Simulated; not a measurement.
Program: an electronic-structure code. Geometries: PBE0-D4/def2-TZVP. ΔE: electronic, gas phase. CCSD(T)/CBS adds triple-zeta CCSD(T) − MP2 to the extrapolated MP2 energy (def2 sets, frozen cores). This one scheme is used for every species. DFT in def2-TZVPP. For Ga outer-core shells are correlated without core-valence functions, which leaves a few kJ/mol of doubt a bond. Scalar relativity is left out up to krypton. Each species was taken in one conformer, which may not be the lowest.

Consider the cleavage of the Ga–Si bond: `[OH][GaH][SiH2]F` + CH₃OH → `C[O][GaH][OH]` + `F[SiH3]`.

`[OH][GaH][SiH2]F`:

Cartesian coordinates in Å:
```
O 1.184 -1.882 -0.640
Ga -0.055 -1.153 0.426
Si -0.470 1.210 0.106
F 0.500 1.729 -1.072
H 1.581 -1.261 -1.255
H -0.696 -2.170 1.423
H -0.174 2.022 1.318
H -1.870 1.504 -0.307
```

CH₃OH:

Z-matrix (Å, degrees):
```
C
O 1 1.409
H 1 1.097 2 112.4
H 1 1.090 2 107.0 3 -118.5
H 1 1.097 2 112.4 3 123.0
H 2 0.959 1 108.5 3 -61.6
```

`C[O][GaH][OH]`:

```xyz
9

C     1.189   -0.950    0.019
O     0.407   -0.302    0.995
Ga   -0.944    0.769    0.592
O    -1.196    0.927   -1.170
H     2.235   -0.643    0.123
H     0.867   -0.730   -1.005
H     1.138   -2.034    0.169
H    -1.774    1.462    1.697
H    -1.922    1.501   -1.419
```

`F[SiH3]`:

Z-matrix (Å, degrees):
```
Si
F 1 1.600
H 1 1.482 2 108.3
H 1 1.482 2 108.3 3 -120.0
H 1 1.482 2 108.3 3 120.0
```

| level | ΔE (kcal/mol) |
| --- | --- |
| B97M-V | -12.0 |
| MP2/def2-SVP | -19.0 |
| CCSD(T)/def2-SVP | -17.1 |
| CCSD/def2-TZVPP | -14.7 |

Question: What does CCSD(T)/CBS give? (An estimate is asked.)

Answer: The calculation gave: -13.4 kcal/mol. The listed levels differ from it by 1.4, -5.6, -3.7, -1.3 kcal/mol.

Largest T1 diagnostic among the species: 0.015.

Leaving LDA and LC-ωPBE aside and taking each functional with its dispersion term where it has one, the values, not all of them listed here, spread over 5.8 kcal/mol, from B2PLYP to PBE-D4. LDA lies −1.3 kcal/mol from PBE without D4. From BLYP to BHLYP (50 % exact exchange), in def2-TZVPP and without D4, ΔE moves by −2.5 kcal/mol. At CCSD(T), def2-SVP lies −3.7 kcal/mol from the extrapolated value and def2-TZVPP −1.3 kcal/mol.

CCSD(T)/CBS has its own doubt, a few kJ/mol and more with outer-core shells, so smaller differences from it don't rank the levels.

Wall-clock times of runs on species here (5 to 9 atoms): PBE-D4/def2-TZVPP single point (4 runs), 0.65 to 2.4 s each on 2 to 4 threads; CCSD(T)/def2-SVP single point (4 runs), 0.25 to 7 s each on 2 to 4 threads; CCSD(T)/def2-TZVPP single point (4 runs), 1.4 to 82 s each on 2 to 4 threads, plus one NVIDIA H100 GPU for one of the runs; PBE0-D4/def2-TZVP vibrational analysis (4 runs), 7.5 s to 2.4 min each on 2 to 4 threads, plus one NVIDIA H100 GPU for one of the runs. They ran on AMD EPYC 7R13 or Arm Neoverse V2 (where recorded). Some hosts and some GPUs were shared with other jobs. The program was a development build.
